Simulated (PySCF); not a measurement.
Work out the structure from these simulated measurements.

Formula: C4H9NOSi.

- Rotational structure: rotational constants A, B, C: 3.117, 1.170, 1.170 GHz [PBE0-D3(BJ)/def2-SVP]
- 13C NMR: chemical shifts (computed TMS as zero) by class: 125.2 (1 C), 1.4 (3 C) ppm [GIAO B3LYP/pcSseg-1]
- UV, first state: lowest singlet excitation: 7.40 eV (167 nm, f = 0.000) [TDDFT CAM-B3LYP/def2-SVPD]
- Triplet: lowest triplet excitation (Tamm–Dancoff): 6.66 eV [TDA CAM-B3LYP/def2-SVPD]
- 1H NMR: chemical shifts (computed TMS as zero) by class: 0.19 (9 H) ppm [GIAO B3LYP/pcSseg-1]
- UV, strongest line: among the 10 lowest singlet transitions: S8 at 8.80 eV (141 nm, f = 0.364) [TDDFT CAM-B3LYP/def2-SVPD]
- NMR, other nuclei: isotropic shieldings of nuclei other than C and H, by class: 214 (1 N), 198 (1 O), 342 (1 Si) ppm [GIAO B3LYP/pcSseg-1]
- XPS: Si2p3/2 106.9, C1s 290.2 (×3), C1s 294.4, N1s 405.0, O1s 538.9, Si1s 1846.9 eV [ΔSCF SCAN, pcX-2 on the ionised atom, pcseg-1 elsewhere, spin-free X2C, 2p3/2 from a spin–orbit splitting computed afterwards within the 2p shell]
- Dipole: 3.34 D [CAM-B3LYP/def2-SVPD]
- Polarisability: 83.4 au [CAM-B3LYP/def2-SVPD]

The electronic properties come from PySCF, for the isolated species, density fitting. Levels stand in brackets. Geometry: PBE0-D3(BJ)/def2-SVP; no solvent, vibrations or thermal averaging. Each NMR value is the plain mean over a class of atoms that symmetry, rotation or inversion makes alike.

Question: What is the compound? Reason from the data.

Answer: 4 carbons fall into 2 classes; from least to most shielded: carbon bonded to N and O (125.2 ppm), carbon bonded to Si and 3 H (1.4 ppm, 3 C). All hydrogens form one class (0.19 ppm): hydrogen on carbon. The other shieldings belong to: 214 ppm, nitrogen bonded to C and Si; 198 ppm, oxygen bonded to C; 342 ppm, silicon bonded to 3 C and N. The core levels belong to: Si2p3/2 106.9 eV, silicon bonded to 3 C and N; C1s 290.2 eV, carbon bonded to Si and 3 H; C1s 294.4 eV, carbon bonded to N and O; N1s 405.0 eV, nitrogen bonded to C and Si; O1s 538.9 eV, oxygen bonded to C; Si1s 1846.9 eV, silicon bonded to 3 C and N. The optimised geometry has point group C3v and is a prolate symmetric top. Structure: Si(NCO)Me3 (`C(=N[Si](C)(C)C)=O`). Computed isomers that give other values at the same levels: `O=C[C@@H]1CN[SiH2]C1` (rotational constant A: 5.084 GHz; this holds for the one conformer computed); `O=CN1CCC[SiH2]1` (core binding energies: Si2p3/2 107.0, C1s 290.4, C1s 291.1, C1s 292.0, C1s 293.4, N1s 405.0, O1s 536.9, Si1s 1846.8 eV). The assignments are read from this structure; whether some other isomer fits the data as well wasn't checked.

Timing: 6 timed runs behind this (inputs of 16 atoms) took 49 s to 5.2 min of wall time each (median 2.3 min), on one thread of various AMD EPYC, Arm Neoverse and Intel Xeon processors. For example: B3LYP/pcSseg-1 NMR shielding, 49 s; TDDFT CAM-B3LYP/def2-SVPD, 2 min; PBE0-D3(BJ)/def2-SVP geometry optimisation (2 runs), 3.6 to 5.2 min each. Each time covers all that its run computed. The hosts were shared with other jobs, which can slow a run.
